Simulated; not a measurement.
Values are calculated unless marked as measured or tabulated.
Exchange energies: the exact (Fock) value of the Kohn-Sham orbitals and density-functional approximations, in hartree. Species: Sn4+ [Kr] 4d10; Be [He] 2s2; N4+ [He] 2s1; Gd3+ [Xe] 4f7. Level of theory: non-relativistic Kohn-Sham, exchange-only B88, spin-polarised, spherical densities, point nucleus (a radial shooting solver on a logarithmic mesh with Libxc functionals). Every spin shell is full or empty, so the densities are truly spherical. Functionals are evaluated on that one density, not self-consistently.

[
 {"functional": "exact", "Sn4+": "-157.760", "Be": "-2.65577", "N4+": "-4.66670", "Gd3+": "-235.744"},
 {"functional": "LDA", "Sn4+": "-150.00", "Be": "-2.3064", "N4+": "-4.0466", "Gd3+": "-225.81"},
 {"functional": "PBEsol", "Sn4+": "-154.11", "Be": "-2.5132", "N4+": "-4.4056", "Gd3+": "-231.21"},
 {"functional": "revPBE", "Sn4+": "-157.24", "Be": "-2.6645", "N4+": "-4.6672", "Gd3+": "-235.35"},
 {"functional": "PW91", "Sn4+": "-157.66", "Be": "-2.6395", "N4+": "-4.6205", "Gd3+": "-236.04"},
 {"functional": "PW86", "Sn4+": "-157.37", "Be": "-2.6760", "N4+": "-4.6864", "Gd3+": "-235.29"},
 {"functional": "OPTX", "Sn4+": "-159.68", "Be": "-2.6573", "N4+": "-4.6588", "Gd3+": "-239.68"},
 {"functional": "AM05", "Sn4+": "-150.55", "Be": "-2.3817", "N4+": "-4.1824", "Gd3+": "-226.43"},
 {"functional": "B86b", "Sn4+": "-157.67", "Be": "-2.6534", "N4+": "-4.6479", "Gd3+": "-235.99"},
 {"functional": "EV93", "Sn4+": "-157.27", "Be": "-2.7861", "N4+": "-4.8688", "Gd3+": "-234.98"},
 {"functional": "APBE", "Sn4+": "-158.16", "Be": "-2.6726", "N4+": "-4.6786", "Gd3+": "-236.64"},
 {"functional": "TPSS", "Sn4+": "-157.25", "Be": "-2.6690", "N4+": "-4.6836", "Gd3+": "-235.12"},
 {"functional": "revTPSS", "Sn4+": "-156.26", "Be": "-2.6640", "N4+": "-4.6776", "Gd3+": "-233.80"},
 {"functional": "MS2", "Sn4+": "-156.78", "Be": "-2.6721", "N4+": "-4.6859", "Gd3+": "-234.46"},
 {"functional": "Tao-Mo", "Sn4+": "-156.43", "Be": "-2.6731", "N4+": "-4.6892", "Gd3+": "-234.02"},
 {"functional": "MVS", "Sn4+": "-157.86", "Be": "-2.6474", "N4+": "-4.6540", "Gd3+": "-236.06"}
]

Run times: 4 timed runs behind this took 0.11 to 0.37 s of wall time each, on one thread (processor not recorded).
